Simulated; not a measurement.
Initial-state core-level shifts of neutral roentgenium when its valence configuration changes from [Rn] 5f14 6d10 7s1. Method: Dirac Kohn-Sham, PBE, spin-unpolarised, spherical densities, finite nucleus; open shells are shared between the two j in proportion to 2j + 1; Fermi nuclear charge, rms radius 6.05 fm (estimated from 0.836 A^(1/3) + 0.57 fm); computed with a radial shooting solver on a logarithmic mesh with Libxc functionals. Shifts are changes of the shell-averaged eigenvalues in eV (positive: less bound); the change of the density at the nucleus, which sets a Mossbauer isomer shift, is in e/bohr^3, on a base of 3.199e+07.

valence                    1s       3p       3d       4f  density at nucleus
5f14 6d9 7s1 7p1       -3.997   -4.057   -4.062   -4.049                +248
5f12 6d10 7s1 7p2     -24.336  -27.313  -27.317  -26.751               +2383
5f13 6d10 7s1 7p1     -12.015  -13.457  -13.457  -13.201               +1151
5f14 6d10 7p1          -2.402   -2.334   -2.329   -2.342               -1360
5f13 6d10 7s2          -9.484  -10.991  -10.996  -10.727               +2531
5f13 6d9 7s2 7p1      -13.842  -15.425  -15.437  -15.146               +2977
5f12 6d10 7s2 7p1     -22.116  -25.156  -25.164  -24.587               +3968
5f14 6d8.5 7s1.5 7p1   -4.842   -4.968   -4.979   -4.952               +1106
5f13.5 6d10 7s1.5      -4.670   -5.413   -5.415   -5.287               +1228

Run times: 10 timed runs behind this took 0.2 to 0.22 s of wall time each (median 0.22 s), on one thread (processor not recorded).
